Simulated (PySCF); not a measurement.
This PySCF input asks for the NMR shieldings of SMILES c1ccc(C)c(C(=O)Br)c1, C8H7BrO; the geometry comes from GFN2-xTB.

```python
import basis_set_exchange as bse
import numpy as np
from pyscf import gto, dft
from pyscf.prop import nmr

atoms = """
C    -1.623125   -1.362356    0.421372
C    -0.347265   -0.622956    0.193353
C     0.861305   -1.285649    0.367808
C     2.074652   -0.649671    0.183184
C     2.105453    0.683299   -0.195288
C     0.922647    1.363625   -0.390840
C    -0.309590    0.731911   -0.202539
C    -1.571156    1.434784   -0.380809
O    -2.663358    1.131816   -0.034791
Br   -1.433784    3.151461   -1.394893
H    -1.423815   -2.415794    0.601155
H    -2.149775   -0.952270    1.282445
H    -2.291780   -1.269002   -0.432805
H     0.845293   -2.325414    0.659557
H     2.995290   -1.192349    0.335376
H     3.047334    1.189214   -0.339181
H     0.954675    2.401381   -0.683015
"""
names = dict.fromkeys(["C", "O", "Br", "H"], "pcSseg-1")
basis = {el: gto.basis.parse(bse.get_basis(n, elements=[el], fmt="nwchem")) for el, n in names.items()}
mol = gto.M(atom=atoms, basis=basis, charge=0, verbose=0)
mf = dft.RKS(mol, xc="PBE0")
mf.grids.level = 2
mf.grids.alignment = dft.numint.BLKSIZE   # the property module wants whole blocks of grid points
mf.conv_tol = 1e-9
mf.kernel()

calc = nmr.RKS(mf)   # GIAO
C = mf.mo_coeff
Co = C[:, mf.mo_occ > 0]
resp = mf.gen_response(singlet=True, hermi=2)
def vind(x):   # induced exchange potential for any number of trial vectors
    d = np.einsum("pi,xij,qj->xpq", C, 2 * x.reshape(-1, C.shape[1], Co.shape[1]), Co, optimize=True)
    return np.einsum("xpq,pi,qj->xij", resp(d - d.transpose(0, 2, 1)), C, Co, optimize=True).ravel()
mo1, _ = nmr.rhf.solve_mo1(calc, with_cphf=vind)
sigma = calc.kernel(mo1)
for i, s in enumerate(sigma):   # ppm
    w = np.linalg.eigvalsh((s + s.T) / 2)
    print("%2d %-2s iso %8.1f  s11 %8.1f  s22 %8.1f  s33 %8.1f" % (i, mol.atom_pure_symbol(i), w.mean(), *w))
```

Q: What does it print?

A: 
```
 0 C  iso    159.8  s11    146.4  s22    154.7  s33    178.5
 1 C  iso     35.3  s11    -56.7  s22    -12.6  s33    175.3
 2 C  iso     50.5  s11    -52.7  s22     48.0  s33    156.3
 3 C  iso     45.5  s11    -66.8  s22     27.0  s33    176.3
 4 C  iso     55.0  s11    -53.3  s22     40.6  s33    177.8
 5 C  iso     41.2  s11    -58.2  s22     12.7  s33    169.2
 6 C  iso     52.5  s11    -29.2  s22     38.3  s33    148.3
 7 C  iso      1.7  s11    -83.2  s22     20.6  s33     67.6
 8 O  iso   -284.1  s11   -732.5  s22   -309.9  s33    190.1
 9 Br iso   1624.5  s11    757.3  s22   1321.5  s33   2794.7
10 H  iso     29.4  s11     23.9  s22     29.1  s33     35.2
11 H  iso     28.6  s11     23.4  s22     28.1  s33     34.3
12 H  iso     28.8  s11     23.6  s22     29.4  s33     33.5
13 H  iso     24.1  s11     20.2  s22     23.7  s33     28.4
14 H  iso     23.9  s11     20.7  s22     24.2  s33     26.8
15 H  iso     24.0  s11     20.4  s22     24.5  s33     27.2
16 H  iso     22.7  s11     16.9  s22     20.5  s33     30.6
```

These numbers come from an equivalent density-fitted implementation of the same equations, which agrees with the script to about 0.01 ppm for H and up to a few tenths of a ppm for heavy atoms, so last digits may differ.

Relativistic effects, spin–orbit coupling among them, are left out; they matter for Br and for the light atoms bonded to it.

Size and cost of the density-fitted run: 229 basis functions, 36 s wall time on 1 thread of an AMD EPYC 9R14, shared host; peak memory 1.1 GiB.
